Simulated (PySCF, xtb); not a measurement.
CH6O2Si3, SMILES O=C1O[SiH2][Si@H]1[SiH3].

GFN2-xTB (xtb) at its own geometry gives an orbital gap of 3.03 eV and a dipole moment of 4.94 D.

The structure is a stationary point at B3LYP-D3(BJ)/def2-SVP. The structure was generated by enumeration; whether it is a known compound was not checked.

**Question.** What does r2SCAN/def2-TZVP in PySCF give? (The exact figures need the calculation; the answer reports its results.)

**Answer.** gap 4.45 eV (levels -6.44 and -1.99 eV), dipole 3.90 D.
